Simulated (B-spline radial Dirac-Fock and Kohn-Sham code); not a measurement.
**Compton profile of Es⁶⁵⁺**

System: einsteinium as Es⁶⁵⁺, [Ar] 3d10 4s2 4p4.

Input file task.json (cfg lists n, l and occupation; rrms is the nuclear radius in fm):

```json
{"items": [{
  "Z": 99,
  "q": 65,
  "cfg": [[1, 0, 2], [2, 0, 2], [2, 1, 6], [3, 0, 2], [3, 1, 6], [3, 2, 10], [4, 0, 2], [4, 1, 4]],
  "A": 252,
  "rrms": 5.8505,
  "do": ["scatter"],
  "s": [0.0, 0.07, 0.09, 0.11, 0.14, 0.17, 0.21, 0.25, 0.31, 0.39, 0.48, 0.59, 0.72, 0.89, 1.09, 1.35, 1.66, 2.05, 2.52, 3.11, 3.83, 4.71, 5.81],
  "pz": [0, 0.1, 0.2, 0.3, 0.4, 0.5, 0.6, 0.8, 1.0, 1.2, 1.4, 1.6, 1.8, 2.0, 2.5, 3.0, 4.0, 5.0, 7.0, 10.0, 15.0, 20.0, 30.0, 40.0, 60.0, 100.0],
  "hv_scatter": [2000, 5000, 8047.8, 20000, 30000, 50000, 100000, 500000]
}]}
```

Command: `python xray_run.py task.json out`

Model: the impulse approximation on Dirac-Fock densities. Program: a B-spline atomic structure program. pz is in atomic units of momentum; subshell profiles are per electron, for a selection of subshells; open shells are spread over both j values by their weights.

```csv
pz,J total,J 1s1/2,J 3s1/2,J 4p3/2
0,1.057,0.00658,0.0508,0.0593
0.5,1.054,0.00658,0.0506,0.0593
0.6,1.053,0.00658,0.0506,0.0593
0.8,1.051,0.00658,0.0504,0.0592
1,1.048,0.00658,0.0501,0.0592
1.2,1.044,0.00658,0.0499,0.0592
1.4,1.039,0.00658,0.0495,0.0591
1.6,1.034,0.00658,0.0492,0.0590
1.8,1.028,0.00658,0.0487,0.0589
2,1.021,0.00658,0.0483,0.0587
2.5,1.002,0.00657,0.0469,0.0579
3,0.9784,0.00657,0.0453,0.0566
4,0.9228,0.00656,0.0415,0.0522
5,0.8590,0.00655,0.0371,0.0454
7,0.7292,0.00651,0.0276,0.0281
10,0.5792,0.00644,0.0152,0.0101
15,0.4142,0.00627,0.00538,0.00644
20,0.2774,0.00603,0.00407,0.00385
30,0.1260,0.00544,0.00296,0.000568
40,0.06533,0.00475,0.00104,0.000484
60,0.02284,0.00337,0.000139,0.000193
100,0.005765,0.00151,9.91e-05,1.68e-05
```

J(0) = 1.057. The 4s1/2 subshell gives the largest part, 16 %.

Mean momentum ⟨p⟩ by subshell (a.u.): 1s1/2 129, 2s1/2 45.9, 2p1/2 59.1, 2p3/2 45.2, 3s1/2 22.9, 3p1/2 27.1, 3p3/2 23.1, 3d3/2 27.5, 3d5/2 26.4, 4s1/2 14.1, 4p1/2 15.8, 4p3/2 14.3.

Values without a named source are computed, but for edge energies of neutral atoms, which are taken from tables.
